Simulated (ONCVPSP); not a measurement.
## Np (Z = 93), ONCV: configuration errors across variants

Np (Z = 93), optimised norm-conserving Vanderbilt (ONCV), made with ONCVPSP 4.0.1 (LDA (Perdew-Wang 92), scalar-relativistic). Core [Xe] 4f14 5d10, reference 5f4 6s2 6p6 6d1 7s2. Waves: 6s+7s: rc 2.05 bohr, ncon 4, nbas 7, qcut 4.9 1/bohr, 2 projectors; 6p: rc 2.90 bohr, ncon 5, nbas 8, qcut 6 1/bohr, 2 projectors, debl 3.8 Ha; 6d: rc 3.55 bohr, ncon 3, nbas 8, qcut 4.7 1/bohr, 2 projectors, debl 3.9 Ha; 5f: rc 1.45 bohr, ncon 4, nbas 9, qcut 12.9 1/bohr, 2 projectors, debl 3.3 Ha. Local part: polynomial inside 1.20 bohr (lpopt 5, dvloc0 0 Ha). Core correction: Teter function, fcfact 4.5, rcfact 1.05.

All-electron excitation energies from the reference (eV): (1) 5f4 6s2 6p6 6d1 7s1 7.042; (2) 5f4 6s2 6p6 6d1 7s0 19.592; (3) 5f5 6s2 6p6 6d0 7s1 5.536.

A true bound ghost makes a file unfit for plane-wave use even where its test errors are small: the radial tests pick states by their node count and pass the ghost by.

Errors AE − PS in meV (a dash: test not solved or not reliable):

```csv
change,(1),(2),(3),bound ghosts,GHOST(+) flags above zero
base,-3.9,-10,-67,s,"p, d"
"s: ncon 3, nbas 6",-4.0,-11,-62,s,"p, d"
p: qcut 3.8,-3.9,-10,-54,s,"p, d"
p: rc 2.7,-3.9,-10,-73,s,"p, d"
d: debl 0.65,-4.0,-11,-67,s,"p, d"
s: nproj 3,-3.9,-10,-67,s,"p, d"
```

Task: Give the same row for: s: qcut 3.6; p: qcut 4.4; d: qcut 3.5; f: qcut 9.5.

Result: -5.1, -17, -59; bound ghosts: s; GHOST(+) flags above zero: p, d.

Timing: 6 timed runs behind this needed 6.6 to 7.2 s of wall time each (median 6.8 s), on one thread (processor not recorded).
